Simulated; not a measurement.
Consider the substitution at a C–C bond: `C=C(C)CC(C)C` + `[OH][GeH]([OH])[OH]` → `C[O][GeH]([OH])[OH]` + `C=C(C)CCC`.

Calculated with an electronic-structure code (gas phase, PBE0-D4/def2-TZVP geometries, no zero-point term in ΔE). CCSD(T)/CBS adds triple-zeta CCSD(T) − MP2 to the extrapolated MP2 energy (def2 sets, frozen cores). DFT in def2-TZVPP. B3LYP here is the variant with VWN-RPA as its local correlation; programs differ in this. HSE06 is defined as in plane-wave codes. For Ge outer-core shells are correlated without core-valence functions, which leaves a few kJ/mol of doubt a bond. Scalar relativity is left out up to krypton. Each species was taken in one conformer, which may not be the lowest.

Is it downhill or uphill in electronic energy at CCSD(T)/CBS, and by how much? (Best estimate.)

The calculation gave: Uphill: ΔE = +60.1 kJ/mol.

What do these levels give: r2SCAN-D4, B3LYP-D4, HSE06-D4, ωB97M-V, B2PLYP, r2SCANh, BHLYP, CAM-B3LYP, CCSD(T)/def2-SVP, HF/def2-TZVPP, MP2/def2-TZVPP, HF/def2-QZVPP? (Estimate.)

Computed: r2SCAN-D4 55.4, B3LYP-D4 49.7, HSE06-D4 55.3, ωB97M-V 57.3, B2PLYP 50.4, r2SCANh 54.6, BHLYP 45.2, CAM-B3LYP 46.7, CCSD(T)/def2-SVP 50.1, HF/def2-TZVPP 38.4, MP2/def2-TZVPP 65.3, HF/def2-QZVPP 38.1 kJ/mol.

Largest T1 diagnostic among the species: 0.012.

Leaving LDA and LC-ωPBE aside and taking each functional with its dispersion term where it has one, the values, not all of them listed here, spread over 10.2 kJ/mol, from BLYP-D4 to PBE-QIDH. LDA lies +11.3 kJ/mol from PBE without D4. The D4 term adds +6.8 kJ/mol with B3LYP and +3.9 kJ/mol with PBE0; it sums over pairs of atoms, weighted by their polarisabilities, and B3LYP, whose exchange is more repulsive, gets the larger term.

Wall-clock times of runs on species here (8 to 21 atoms): BLYP-D4/def2-TZVPP single point (4 runs), 2 to 3.5 s each on 2 to 4 threads, plus one NVIDIA H100 GPU for 2 of the runs; PBE0-D4/def2-TZVP vibrational analysis (2 runs), 1.7 to 3.4 min each on 2 to 4 threads. They ran on AMD EPYC 7R13 or Arm Neoverse V1 (where recorded). Some hosts and some GPUs were shared, and the program was a development build.
